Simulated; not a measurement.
Results of a calculation; reference values are marked as such.
Species: Fm+. Configuration: [Rn] 5f12 7s1. Level of theory: Dirac Kohn-Sham, PW91, spin-unpolarised, spherical densities, point nucleus; open shells are shared between the two j in proportion to 2j + 1 (a radial shooting solver on a logarithmic mesh with Libxc functionals).

Spin-orbit splittings of the eigenvalues, e(l+1/2) - e(l-1/2), with zeta = 2 splitting/(2l+1) and mean radii in bohr:

| shell | occ. | splitting (eV) | zeta (eV) | <r> j=l-1/2 | <r> j=l+1/2 |
|---|---|---|---|---|---|
| 2p | 6 | 5858 | 3905 | 0.03948 | 0.05089 |
| 3p | 6 | 1379 | 919.5 | 0.1208 | 0.1412 |
| 3d | 10 | 264.4 | 105.8 | 0.1211 | 0.1270 |
| 4p | 6 | 374.5 | 249.6 | 0.2759 | 0.3148 |
| 4d | 10 | 66.32 | 26.53 | 0.3084 | 0.3195 |
| 4f | 14 | 18.42 | 5.263 | 0.3022 | 0.3075 |
| 5p | 6 | 96.99 | 64.66 | 0.5841 | 0.6658 |
| 5d | 10 | 14.30 | 5.721 | 0.7281 | 0.7561 |
| 5f | 12 | 1.961 | 0.5602 | 1.098 | 1.145 |
| 6p | 6 | 14.66 | 9.776 | 1.402 | 1.689 |
| 6d | 0 | 0.6125 | 0.2450 | 2.908 | 3.137 |
| 7p | 0 | 1.101 | 0.7337 | 4.422 | 5.178 |

Time and hardware: the calculation behind this needed 0.35 s on one thread (processor not recorded).
